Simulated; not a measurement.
## Redistribution: C3H6I2 + CH3FO → C2H3FI2 + C2H6O

Species: C3H6I2 `CC(I)CI`, singlet; CH3FO `OCF`, singlet; C2H3FI2 `FC(I)CI`, singlet; C2H6O (ethanol) `CCO`, singlet. The partners trade CH3 for F; both sit on C, so the bond types are kept.

Shapes, held fixed at every level: PBE0-D4/def2-TZVP. Flexible molecules stand in one conformer, not always the lowest. Programs: an electronic-structure code. The zero-point and thermal change to 298 K, harmonic and unscaled (PBE0-D4/def2-TZVP), is -2.4 kJ/mol.

```tsv
level	kind	ΔH(298 K) (kJ/mol)	less CCSD(T)/def2-TZVPP
HF/def2-SVP	Hartree–Fock	+47.8	+1.0
HF/def2-TZVPP	Hartree–Fock	+41.0	-5.8
PBE-D4/def2-TZVPP	GGA	+37.9	-8.9
r2SCAN-D4/def2-TZVPP	meta-GGA	+38.1	-8.7
PBE0-D4/def2-TZVPP	global hybrid	+41.7	-5.1
wB97M-V/def2-TZVPP	range-separated hybrid	+40.7	-6.1
MP2/def2-TZVPP	perturbation theory	+53.6	+6.8
CCSD(T)/def2-TZVPP	coupled cluster or CI	+46.8	0.0
```

The highest level, CCSD(T)/def2-TZVPP, gives ΔH(298 K) = +46.8 kJ/mol; the levels span +37.9 to +53.6. The column of differences is taken from that level and isn't an error. No measured value is set beside it here. For atoms past krypton def2 sets carry core potentials with scalar relativity. Outer-core shells of I are correlated in most correlated rows, in sets that cover them unevenly.

Time and hardware: 28 timed runs behind this (inputs of 6 to 11 atoms) needed 0.6 s to 6.3 min of wall time each (median 4.7 s), on 2 to 4 threads of AMD EPYC 7R13 (where recorded), plus one NVIDIA H100 GPU for 7 of the runs. Some hosts and some GPUs were shared, and the program was a development build.
